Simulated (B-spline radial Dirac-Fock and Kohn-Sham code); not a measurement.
## Al⁺: photoemission with 2800 eV photons

System: the Al⁺ ion, configuration [Ne] 3s2.

Input file task.json (cfg lists n, l and occupation; rrms is the nuclear radius in fm):

```json
{"items": [{
  "Z": 13,
  "q": 1,
  "cfg": [[1, 0, 2], [2, 0, 2], [2, 1, 6], [3, 0, 2]],
  "A": 27,
  "rrms": 3.061,
  "do": ["binding", "quiet", "photo"],
  "hv": [26.3, 27.5, 29.5, 47.6, 168.0, 228.0, 329.0, 438.0, 551.0, 677.0, 1260.0, 1410.0, 1940.0, 2800.0, 3750.0, 7540.0, 8610.0, 10200.0, 11100.0, 14000.0, 22500.0, 24800.0, 45300.0, 111000.0]
}]}
```

Run with: `python xray_run.py task.json out`

Method: independent-particle photoionisation in a Dirac-Hartree-Slater potential with a Latter tail, all multipoles, thresholds from Dirac-Fock ΔSCF. Computed with a radial B-spline solver. The asymmetry parameter β is from the dipole term alone. Kinetic energies are from the vacuum level.

The last column is dσ/dΩ = σ/(4π) · [1 − (β/2) P₂(cos θ)] at θ = 90° from the beam of unpolarised light.

```
subshell  electrons  binding (eV)  kinetic (eV)  σ (kb)     β  dσ/dΩ (kb/sr)
      1s          2        1578.5        1221.5       ?     ?              ?
      2s          2         138.0        2662.0    2.21  2.00          0.264
   2p1/2          2         90.88        2709.1   0.288  0.66         0.0267
   2p3/2          4         90.47        2709.5   0.562  0.66         0.0521
      3s          2         17.55        2782.4   0.164  2.00         0.0196
```

Q: What are σ and β for 1s?

A: σ = 40.2 kb, the largest of all subshells and 93 % of the total, and β = 2.00, which gives dσ/dΩ = 4.80 kb/sr.

Run: 2.7 s of CPU time on 1 thread of Neoverse-V1 (shared host), peak memory 0.31 GiB.
